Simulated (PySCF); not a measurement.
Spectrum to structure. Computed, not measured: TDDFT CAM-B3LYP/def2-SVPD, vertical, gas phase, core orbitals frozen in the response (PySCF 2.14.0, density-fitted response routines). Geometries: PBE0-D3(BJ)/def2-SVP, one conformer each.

| state | E (eV) | λ (nm) | f |
| --- | --- | --- | --- |
| S1 | 4.55 | 272.3 | 0.055 |
| S2 | 5.36 | 231.4 | 0.0011 |
| S3 | 5.56 | 223.2 | 0.187 |
| S4 | 6.01 | 206.4 | 0.011 |
| S5 | 6.33 | 195.8 | 0.0007 |
| S6 | 6.56 | 189.1 | 0.0027 |

Orbital energies (eV): HOMO-3 -11.10, HOMO-2 -9.86, HOMO-1 -8.68, HOMO -6.91, LUMO 0.67, LUMO+1 1.22, LUMO+2 1.44.

Question: Which structure fits? All have the formula C7H8FN.
A. `C(c1cccc(c1)F)N`
B. `NCc1ccccc1F`
C. `CNC1=CC=C(F)C=C1`

Answer: C. Its S1, at 4.55 eV, is the lowest among the candidates; the nearest of the others has S1 at 5.34 eV. S1 is HOMO→LUMO (93%). Löwdin shares by element: HOMO carbon 36% or more, nitrogen 27% (atoms not listed hold the other 38%); LUMO carbon 71% or more (atoms not listed hold the other 29%). At the same level the other candidates give, for their lowest levels:
- `NCc1ccccc1F`: 5.40 eV (f 0.011); 6.11 eV (f 0.010); 6.52 eV (f 0.024); 6.55 eV (f 0.003); 6.83 eV (f 0.001); T1 4.07 eV; HOMO -8.34, LUMO 0.60 eV
- `NCc1cccc(F)c1`: 5.34 eV (f 0.015); 5.95 eV (f 0.067); 6.32 eV (f 0.059); 6.58 eV (f 0.091); 6.70 eV (f 0.036); T1 4.04 eV; HOMO -8.31, LUMO 0.39 eV

Conformer computed: `[CH3:1][NH:2][c:3]1[cH:4][cH:5][c:6]([F:7])[cH:8][cH:9]1`: C1–N2–C3–C4 -12°.
Triplets come from the Tamm–Dancoff approximation.

Cost: 3 timed runs behind this (TDDFT CAM-B3LYP/def2-SVPD; inputs of 17 atoms) took 67 s to 7.7 min of wall time each, on one thread of Arm Neoverse V1 (where recorded). Some hosts were shared with other jobs, which can slow a run.
